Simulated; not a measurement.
Program: an electronic-structure code.

Input:

```yaml
accuracy: low
crystal:
  lattice:
    - [9.073473, 0.0, 0.0]
    - [0.0, 9.073473, 0.0]
    - [0.0, 0.0, 9.073473]
  atoms:
    - { symbol: O, position: [0.84807598, 0.66070053, 0.0645109] }
    - { symbol: C, position: [0.81302793, 0.61423858, 0.17951629] }
    - { symbol: S, position: [0.80246239, 0.59306797, 0.33710605] }
    - { symbol: O, position: [0.14118847, 0.66111625, 0.9852952] }
    - { symbol: C, position: [0.16937373, 0.65897698, 0.85852012] }
    - { symbol: S, position: [0.22855954, 0.67310752, 0.71181231] }
    - { symbol: O, position: [-0.03416008, 0.39570173, 0.60847082] }
    - { symbol: C, position: [0.02319947, 0.37860242, 0.49346785] }
    - { symbol: S, position: [0.06045335, 0.39117599, 0.32814774] }
    - { symbol: O, position: [1.11256371, 1.05803594, 1.06815801] }
    - { symbol: C, position: [1.04174652, 1.01118702, 0.96770593] }
    - { symbol: S, position: [0.96116389, 0.90661957, 0.8425283] }
    - { symbol: O, position: [0.73878529, 0.23166296, 0.12246024] }
    - { symbol: C, position: [0.75485337, 0.21425308, 0.24427253] }
    - { symbol: S, position: [0.75052341, 0.16392473, 0.40415917] }
    - { symbol: O, position: [0.57497445, -0.08973134, 0.81636431] }
    - { symbol: C, position: [0.48378688, -0.08168126, 0.90292942] }
    - { symbol: S, position: [0.34880004, -0.0775224, 1.0020567] }
    - { symbol: O, position: [0.35181548, 0.08637491, 0.33471766] }
    - { symbol: C, position: [0.35694602, 0.15159505, 0.44960151] }
    - { symbol: S, position: [0.35769944, 0.21629288, 0.61062753] }
    - { symbol: O, position: [0.83148317, 0.39356244, 0.88025927] }
    - { symbol: C, position: [0.74700336, 0.48354163, 0.80609273] }
    - { symbol: S, position: [0.64944155, 0.58714201, 0.71148745] }
    - { symbol: O, position: [0.00550353, 0.82479892, 0.34518887] }
    - { symbol: C, position: [0.13300694, 0.79892729, 0.34687188] }
    - { symbol: S, position: [0.30145167, 0.81281874, 0.3043099] }
    - { symbol: O, position: [0.3700231, 0.27997814, 0.94505689] }
    - { symbol: C, position: [0.41272062, 0.35694079, 1.04160271] }
    - { symbol: S, position: [0.47402602, 0.4636574, 1.17490668] }
basis:
  ecutwfc: 420.0
kpoints:
  mp_grid: { grid: [1, 1, 1] }
hamiltonian:
  xc: pbe
  dispersion: d3bj
scf:
  occupations: { method: fermi_dirac, width: 0.05 }
  lower_state_search: "off"
  max_iter: 66
md:
  timestep: 1
  n_steps: 25
  ensemble: nvt_langevin
  temperature: 1500.0
  initial_velocities: maxwell_boltzmann
  seed: 628979
  pressure: 1.0
```

Command:

```bash
$ dft run input.yaml --threads 1 --pin off --max-ram 3072MiB --backend cpu --events-out ev --progress --plain --runs-dir out
```

**Question.** What does the program answer?

**Answer.** The program refused the input.

```
Error: invalid value for `md.pressure`: only applies to ensemble: npt_langevin — drop it or switch ensemble
```

Cost: the PBE-D3(BJ) dynamics run behind this (30 atoms in its input) lasted 0.02 s of wall time on one thread of Arm Neoverse V2. The host was shared, so the time is rough. The program was a development build.
